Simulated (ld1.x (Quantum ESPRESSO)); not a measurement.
# Plane-wave convergence, TM potential for Rb (Z = 37)

| Property | Result |
| --- | --- |
| Element | rubidium (Rb) |
| Generator | ld1.x (Quantum ESPRESSO) 7.5 |
| Type | norm-conserving Troullier–Martins (Kleinman–Bylander form) |
| Functional | PBE |
| Relativity | scalar-relativistic |
| Frozen core | [Kr] |
| Valence charge | 1 |
| Reference configuration | 5s1 5p0 |
| Partial waves | 5s (bound): rc 2.95 bohr; 5p (bound, empty): rc 4.05 bohr; 4d channel at 0.3 Ry: rc 3.95 bohr |
| Local potential | all-electron potential smoothed inside 2.90 bohr (lloc = -1) |
| Core correction | Bessel-smoothed model core inside 2.98 bohr |

The pseudo-atom Hamiltonian at the reference potential is diagonalised in spherical Bessel functions j_l(qr) that vanish at 20 bohr, with q² up to the cutoff. All-electron valence levels (Ry): 5s -0.1640, 5p -0.0550.

**Question.** How do the lowest levels (Ry) of each channel move with the cutoff, and are there ghosts?

**Answer.**

```csv
cutoff (Ry),s #1,s #2,s #3,p #1,p #2,d #1,d #2,f #1,f #2,Σ f·Δε (mRy)
8,-0.2802,-0.1633,0.0087,-0.0545,0.0535,0.0051,0.0787,0.0811,0.1984,0.7
10,-0.2955,-0.1635,0.0087,-0.0545,0.0535,0.0041,0.0769,0.0811,0.1984,0.5
12,-0.2967,-0.1636,0.0087,-0.0546,0.0535,0.0037,0.0763,0.0811,0.1984,0.4
400,-0.2979,-0.1640,0.0086,-0.0546,0.0535,0.0037,0.0762,0.0811,0.1984,0.0
```

Result: ghost state, extra bound levels that the all-electron valence spectrum of the same l lacks: s at -4.1 eV (a true bound ghost makes a file unfit for plane-wave use); 10 mRy is reached at 8 Ry and 1 mRy at 8 Ry.

The run behind this took 2.8 s of wall time on one thread (processor not recorded).
